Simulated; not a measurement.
Two isomers of C3H9NSi: A = `C/C=C/[SiH2]N`, B = `CC(=N)C[SiH3]`.

Gas-phase electronic energies from the program, PBE0-D4/def2-TZVP geometries. CBS: MP2 limit from def2 TZ/QZ plus the TZ coupled-cluster correction, frozen cores. DFT in def2-TZVPP. One conformer a species, not always the lowest.

Problem. Which isomer does CCSD(T)/CBS put lower? Give the gap. (Estimate.)

Solution. The calculation gave: A, by 19.0 kcal/mol.

Problem. Give E(B) − E(A) in kcal/mol with r2SCAN-D4, B2PLYP, ωB97M-V, PBE-D4, PBE0-D4, CCSD(T)/def2-TZVPP, MP2/def2-TZVPP. (Estimate.)

Solution. The program gave: r2SCAN-D4 17.4, B2PLYP 18.8, ωB97M-V 18.0, PBE-D4 15.6, PBE0-D4 16.8, CCSD(T)/def2-TZVPP 17.4, MP2/def2-TZVPP 18.6. None reverses the order clearly.

Largest T1 diagnostic: 0.012.

In def2-TZVPP, CCSD(T) changes the Hartree–Fock value by −2.8 kcal/mol (the triples alone add −0.6 kcal/mol) and MP2 changes it by −1.6 kcal/mol. From PBE to PBE0 (25 % exact exchange), in def2-TZVPP and without D4, E(B) − E(A) moves by +1.2 kcal/mol.

Wall times of runs on species here (14 atoms): PBE-D4/def2-TZVPP single point (2 runs), 3.2 to 3.8 s each; CCSD(T)/def2-TZVPP single point (2 runs), 5 to 5.3 min each. They ran on 4 threads of Arm Neoverse V1. The hosts were shared with other jobs. The program was a development build.
